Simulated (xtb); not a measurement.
CCl₃, charge +1, singlet, at a GFN2-xTB geometry (a state made from the parent by changing its charge), atoms displaced at random by about 0.06 Å a coordinate; xtb 6.7.1 with GFN2-xTB.

This input is right and runs as meant.

Input for xtb:
```
$ xtb mol.xyz --gfn 2 --chrg 1 --uhf 0 --opt --json

# file mol.xyz
4

Cl    -1.14807107    -1.26849759     0.04286072
C     -0.04831319    -0.01047166     0.01963625
Cl     1.60690413    -0.29788789    -0.13713579
Cl    -0.54916966     1.57552538    -0.05155867
```

It converges to -15.25621 Eh.

Edit:
```diff
-$ xtb mol.xyz --gfn 2 --chrg 1 --uhf 0 --opt --json
+$ xtb mol.xyz --gfn 3 --chrg 1 --uhf 0 --opt --json
```

### Question
Predict the outcome of the edited job.

### Answer
--gfn 3 names no method. The program accepts it and gives the same energy as the correct input, -15.25621 Eh, so here the slip does no harm.

Edit:
```diff
-$ xtb mol.xyz --gfn 2 --chrg 1 --uhf 0 --opt --json
+$ xtb mol.xyz --gfn 2 --chrg 1 --uhf 0 --opt --charge=0 --json
```

### Question
Predict the outcome of the edited job.

### Answer
An option is misspelt. The program ignores the option; the run is otherwise unchanged.

Edit:
```diff
-$ xtb mol.xyz --gfn 2 --chrg 1 --uhf 0 --opt --json
+$ xtb mol.xyz --gfn 2 --chrg 1 --uhf 0 --opt --cycles 2 --json
```

### Question
What happens when this is run?

### Answer
--cycles 2 stops the optimiser early. The run doesn't converge: `*** FAILED TO CONVERGE GEOMETRY OPTIMIZATION IN 2 ITERATIONS ***`.
